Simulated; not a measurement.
Dy3+, configuration [Xe] 4f9 (the NIST ground configuration).

Method: scalar-relativistic Kohn-Sham, BLYP, spin-unpolarised, spherical densities, finite nucleus; Fermi nuclear charge, rms radius 5.2218 fm; computed with a radial shooting solver on a logarithmic mesh with Libxc functionals.

Energy parts (Ry):
part                       energy
total                 -24310.8374
kinetic                26224.6931
electron-nucleus      -59339.7759
Hartree                 9329.8419
exchange-correlation    -525.5966

Orbitals (lengths in bohr, moments of r in powers of bohr; <r^-3> diverges for s and p1/2):
| orbital | occ. | eigenvalue (Ry) | <r^-3> | <r^2> |
|---|---|---|---|---|
| 1s | 2 | -3946.067 | - | 0.0006094 |
| 2s | 2 | -659.1431 | - | 0.009521 |
| 2p | 6 | -585.2095 | 12810 | 0.007706 |
| 3s | 2 | -148.6050 | - | 0.06287 |
| 3p | 6 | -125.9042 | 2724 | 0.06314 |
| 3d | 10 | -96.68479 | 364.7 | 0.05284 |
| 4s | 2 | -31.30667 | - | 0.3164 |
| 4p | 6 | -23.82306 | 612.8 | 0.3578 |
| 4d | 10 | -13.62629 | 68.83 | 0.4286 |
| 5s | 2 | -5.74141 | - | 1.824 |
| 5p | 6 | -3.92854 | 84.57 | 2.482 |
| 4f | 9 | -2.53643 | 9.653 | 0.8448 |
| 5d | 0 | -1.82964 | 4.852 | 5.292 |
| 6s | 0 | -1.72627 | - | 10.25 |
| 6p | 0 | -1.31304 | 15.00 | 14.28 |

The highest occupied level is 4f at -34.510 eV. Summed over all electrons, <r^2> = 34.31 bohr^2, which gives a Langevin (diamagnetic) susceptibility term of -27.2 x 10^-6 cm^3/mol. For comparison, the ionisation energy in NIST's Atomic Spectra Database is 41.2 eV (semi-empirical). In exact Kohn-Sham theory the highest level is minus the ionisation energy, but local and semilocal functionals leave it too shallow, through self-interaction and a potential that decays too fast; potentials with the right tail come closer.

Beside tabulated values, note that spin-unpolarised runs miss the spin-polarisation part of the exchange energy of open shells.

Cost: the calculation behind this needed 0.25 s (wall time) on one thread (processor not recorded).
